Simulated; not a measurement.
Task: All-electron atom: Md IV in [Rn] 5f12. Method: scalar-relativistic Kohn-Sham, revPBE, spin-polarised, spherical densities, finite nucleus; open shells are filled with parallel spins first (spin-orbit coupling, left out, can overturn this in heavy ions); Fermi nuclear charge, rms radius 5.89 fm (estimated from 0.836 A^(1/3) + 0.57 fm); computed with a radial shooting solver on a logarithmic mesh with Libxc functionals. Some entries of the table are withheld. Estimate them.

orbital,occ.,eigenvalue (eV),<1/r> (bohr^-1),<r^2> (bohr^2)
1s down,1,-146243.7,146.7,0.0001987
1s up,1,-146243.7,146.7,0.0001987
2s up,1,-28401.68,34.66,0.002930
2s down,1,-28401.67,34.66,0.002930
2p up,3,-22727.98,27.27,0.002774
2p down,3,-22727.97,27.27,0.002774
3s up,1,-7400.091,12.64,0.01882
3s down,1,-7399.783,12.64,0.01882
3p up,3,-5857.751,10.60,0.02105
3p down,3,-5857.420,10.60,0.02105
3d up,5,-4707.858,9.712,0.01770
3d down,5,-4707.596,9.713,0.01770
4s up,1,-2004.722,5.543,0.08518
4s down,1,-2004.530,5.542,0.08519
4p up,3,-1502.876,4.740,0.1023
4p down,3,-1502.721,4.740,0.1023
4d up,5,-1064.631,4.273,0.1105
4d down,5,-1064.455,4.273,0.1105
4f up,7,-624.3550,3.933,0.1040
4f down,7,-624.0647,3.933,0.1040
5s up,1,-485.5517,2.570,0.3457
5s down,1,-484.6566,2.573,0.3453
5p up,3,-324.2517,2.176,0.4481
5p down,3,-323.1187,2.178,0.4475
5d up,5,-173.4690,1.831,0.6019
5d down,5,-172.1780,1.833,0.6014
6s up,1,-92.0720,(1),1.645
6s down,1,-91.0050,(2),1.654
6p up,3,-54.1413,0.8483,2.600
6p down,3,-53.4125,0.8431,2.628
5f up,7,-36.3156,1.288,1.278
5f down,5,-35.0895,1.282,1.300

Result: 
(1) 6s up <1/r> (bohr^-1): 1.096
(2) 6s down <1/r> (bohr^-1): 1.092

Timing: the calculation behind this took 0.37 s of wall time on one thread (processor not recorded).
